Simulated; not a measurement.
`[BH2][Al]([CH3])[CH3]` + H–F → `[CH3][Al]([CH3])[F]` + BH₃ at 600 K and 1 bar (cleavage of the Al–B bond).

Computed with an electronic-structure code on PBE0-D4/def2-TZVP structures; ΔE is electronic, products minus reactants. CCSD(T)/CBS adds triple-zeta CCSD(T) − MP2 to the extrapolated MP2 energy (def2 sets, frozen cores). This one scheme is used for every species.

```json
{"species": "`[BH2][Al]([CH3])[CH3]`", "CCSD(T)/CBS energy (Eh)": "-347.69506", "H − E (kJ/mol)": "305.9", "S (J/(mol·K))": "479.1"}
{"species": "H–F", "CCSD(T)/CBS energy (Eh)": "-100.39570", "H − E (kJ/mol)": "42.3", "S (J/(mol·K))": "194.0"}
{"species": "`[CH3][Al]([CH3])[F]`", "CCSD(T)/CBS energy (Eh)": "-421.62460", "H − E (kJ/mol)": "251.7", "S (J/(mol·K))": "448.6"}
{"species": "BH₃", "CCSD(T)/CBS energy (Eh)": "-26.55200", "H − E (kJ/mol)": "91.4", "S (J/(mol·K))": "217.3"}
```

H − E and S are ideal-gas, rigid-rotor, harmonic terms from PBE0-D4/def2-TZVP, for one conformer and one mirror image of each species. 1 Eh = 2625.50 kJ/mol, R = 8.31446 J/(mol·K).

Question: By hand: ΔE, ΔH, ΔS and ΔG.

Answer: ΔE = (-421.62460) + (-26.55200) − (-347.69506) − (-100.39570) = -0.08584 Eh = -225.4 kJ/mol. Δ(H − E) = 251.7 + 91.4 − 305.9 − 42.3 = -5.1, so ΔH = -230.5 kJ/mol. ΔS = 448.6 + 217.3 − 479.1 − 194.0 = -7.2 J/(mol·K). ΔG = -230.5 − 600 × (-7.2)/1000 = -226.2 kJ/mol.

Question: By hand: the equilibrium constant, and the temperature at which ΔG would vanish if ΔH and ΔS stayed fixed.

Answer: log₁₀ K = −ΔG/(RT ln 10) = 19.7. ΔG = 0 at ΔH/ΔS = 32014 K, far beyond where these terms or the molecules hold.

The number of gas molecules stays the same, so ΔS is small and ΔH decides. A doubt of 5 kJ/mol in ΔE shifts log₁₀ K by 0.4 here. Other conformers and mirror images would add mixing entropy, several J/(mol·K) or more a flexible species. Modes under 60 cm⁻¹, often nearly free rotors, make the harmonic entropy too high. These are equilibria of isolated gas molecules and say nothing of rates. Largest T1 diagnostic: 0.011 (customary marks: 0.02 for closed shells, 0.045 for open ones).

Wall times of runs on species here (2 to 12 atoms): PBE0-D4/def2-TZVP relaxation (4 runs), 0.76 s to 2.5 min each; PBE0-D4/def2-TZVP vibrational analysis (4 runs), 1.2 s to 2.9 min each. They ran on 2 threads of Arm Neoverse V2 (where recorded). Some hosts were shared with other jobs. The program was a development build.
